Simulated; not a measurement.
Reaction (substitution at a C–C bond): `BCC[SiH2]Cl` + HCl → `ClC[SiH2]Cl` + `BC`

Gas-phase electronic energies from the program, PBE0-D4/def2-TZVP geometries. CCSD(T)/CBS is the MP2 limit (def2-TZVPP, def2-QZVPP) plus CCSD(T) − MP2 in def2-TZVPP, frozen cores. This one scheme is used for every species. DFT in def2-TZVPP. One conformer a species, not always the lowest.

Task: Is it downhill or uphill in electronic energy at CCSD(T)/CBS, and by how much? (An estimate is asked.)

Result: Computed: Uphill: ΔE = +20.2 kJ/mol.

Task: What do these levels give: BLYP-D4, ωB97M-V, B2PLYP, PBE0, LC-ωPBE, MP2/def2-QZVPP? (Estimate.)

Result: the program gave: BLYP-D4 12.7, ωB97M-V 18.5, B2PLYP 14.0, PBE0 15.9, LC-ωPBE 19.6, MP2/def2-QZVPP 21.4 kJ/mol.

Largest T1 diagnostic among the species: 0.010.

From PBE to PBE0 (25 % exact exchange), in def2-TZVPP and without D4, ΔE moves by +3.2 kJ/mol. At CCSD(T), def2-SVP lies +12.1 kJ/mol from the extrapolated value and def2-TZVPP +2.1 kJ/mol. Leaving LDA and LC-ωPBE aside and taking each functional with its dispersion term where it has one, the values, not all of them listed here, spread over 7.5 kJ/mol, from BLYP-D4 to PBE-QIDH. LDA lies +11.5 kJ/mol from PBE without D4.

Wall-clock times of runs on species here (2 to 13 atoms): PBE0-D4/def2-TZVPP single point (4 runs), 0.2 to 7.5 s each; PBE0-D4/def2-TZVP vibrational analysis (4 runs), 1.5 s to 8.7 min each. They ran on 2 to 4 threads of AMD EPYC 7R43 or Intel Xeon Platinum 8259CL (where recorded). Some hosts were shared, and the program was a development build.
